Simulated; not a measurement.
One change: `C=C[SiH](O)I` becomes `C=C[SiH](O)[SiH](O)O`.

PBE0-D4/def2-TZVP geometries, multiplicity 1. Each molecule was computed in one conformer, which needn't be the lowest.

Elements past krypton have def2 core potentials.

| property | `C=C[SiH](O)I` |
| --- | --- |
| HOMO–LUMO gap (PBE/def2-TZVPP) / eV | 4.47 |
| LUMO energy (ωB97M-V/def2-TZVPP) / eV | 1.05 |
| HOMO energy (ωB97M-V/def2-TZVPP) / eV | -9.67 |
| size of the dipole moment (B3LYP/def2-TZVPP) / D | 1.88 |
| HOMO energy (PBE0/def2-TZVPP) / eV | -7.54 |
| LUMO energy (PBE/def2-TZVPP) / eV | -1.94 |

(1) Give the same properties after the change, and the shifts. (Best estimate.)

Answers

(1) Computed: 
```csv
property,`C=C[SiH](O)[SiH](O)O`,shift
HOMO–LUMO gap (PBE/def2-TZVPP) / eV,4.65,0.18
LUMO energy (ωB97M-V/def2-TZVPP) / eV,1.07,0.02
HOMO energy (ωB97M-V/def2-TZVPP) / eV,-9.73,-0.06
size of the dipole moment (B3LYP/def2-TZVPP) / D,1.56,-0.32
HOMO energy (PBE0/def2-TZVPP) / eV,-7.64,-0.10
LUMO energy (PBE/def2-TZVPP) / eV,-1.76,0.18
```

With PBE0 the HOMO falls by 0.10 eV and the LUMO rises by 0.17 eV, so the gap widens by about 0.27 eV. PBE moves the HOMO by 0.00 eV and ωB97M-V by -0.06 eV. Dipoles are sizes alone; their direction can turn.

B3LYP here is the variant with VWN-RPA as its local correlation; programs differ in this.

Spin–orbit coupling is left out; it splits and shifts lone-pair levels of the heavy atoms by tenths of an eV.

Positive LUMOs are unbound, so they and the gaps depend on the basis.

Wall times of runs on species here (10 to 15 atoms): PBE0-D4/def2-TZVPP single point (2 runs), 3 to 4.6 s each on 2 to 4 threads, plus one NVIDIA H100 GPU for one of the runs; PBE0-D4/def2-TZVP vibrational analysis, 2.5 min on 4 threads. They ran on AMD EPYC 7R13 or Arm Neoverse V2. The hosts and some GPUs were shared, and the program was a development build.
